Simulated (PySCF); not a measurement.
How methods differ on the excitation energy of Po(2+)

Po(2+) [Xe] 4f14 5d10 6s2 6p2 (3P) → Po(2+) [Xe] 4f14 5d10 6s2 6p1 6d1 (high-spin determinant), as a difference of total energies. All numbers are calculated (PySCF 2.14, scalar relativity through the core potential, in aug-cc-pVQZ-PP with ECP60MDF (7s7p5d3f2g, 92 functions)). Correlated levels: valence: 5s2 5p6 5d10 frozen. The calculations carry no spin-orbit coupling.

```tsv
method	excitation energy (eV)
UHF	12.662
PBE	11.752
PBE0	12.092
r2SCAN	12.226
BLYP	11.671
TPSS	11.863
B2PLYP	12.172
MP2 (valence)	12.425
SCS-MP2 (valence)	12.447
```

**Question.** Estimate what PW91 gives.

**Answer.** 11.793 eV, closest to PBE among the rows shown.

**Question.** Estimate what LDA gives.

**Answer.** 11.974 eV, closest to TPSS among the rows shown.

Spin-orbit coupling is strong in these open shells (close to jj coupling). The scalar numbers leave it out and a first-order estimate fails, so it can dominate the gap to the real levels.

The promoted electron is Rydberg-like, and one or two diffuse shells describe it only roughly, which tends to raise the upper state.

One determinant can mix LS terms or lose the atom's symmetry, so its energy needn't be that of a pure term.
